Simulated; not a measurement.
Co I, configuration [Ar] 3d7 4s2 (the NIST ground configuration). All-electron calculation, non-relativistic Kohn-Sham, PBE, spin-polarised, spherical densities, point nucleus; open shells are filled with parallel spins first. Program: a radial shooting solver on a logarithmic mesh with Libxc functionals.

Unscreened Slater integrals over Kohn-Sham orbitals (eV). They are taken over the spin-up orbitals. Empty in this configuration: 4p.

\begin{tabular}{lr}
integral & value \\ \hline
F0(4s,4s) & 8.5579 \\
F0(4s,3d) & 10.979 \\
G2(4s,3d) & 1.2424 \\
F0(4s,3p) & 11.218 \\
G1(4s,3p) & 0.56747 \\
F0(4s,4p) & 6.7904 \\
G1(4s,4p) & 3.9739 \\
F0(3d,3d) & 24.601 \\
F2(3d,3d) & 11.146 \\
F4(3d,3d) & 6.8921 \\
F0(3d,3p) & 26.997 \\
F2(3d,3p) & 12.582 \\
G1(3d,3p) & 15.564 \\
G3(3d,3p) & 9.3981 \\
F0(3d,4p) & 7.7928 \\
F2(3d,4p) & 1.2978 \\
G1(3d,4p) & 0.56042 \\
G3(3d,4p) & 0.43103 \\
F0(3p,3p) & 30.075 \\
F2(3p,3p) & 15.025 \\
F0(3p,4p) & 7.8841 \\
F2(3p,4p) & 0.95205 \\
G0(3p,4p) & 0.20128 \\
G2(3p,4p) & 0.22551 \\
F0(4p,4p) & 5.7853 \\
F2(4p,4p) & 2.8576 \\
\end{tabular}

Derived for the open shells (J is the average intra-shell exchange parameter used in DFT+U). 3d: Racah B = F2/49 - 5 F4/441 = 0.1493 eV, C = 35 F4/441 = 0.5470 eV, C/B = 3.66, F4/F2 = 0.618, J = (F2 + F4)/14 = 1.288 eV.

The calculation behind this took 0.21 s of wall time on one thread (processor not recorded).
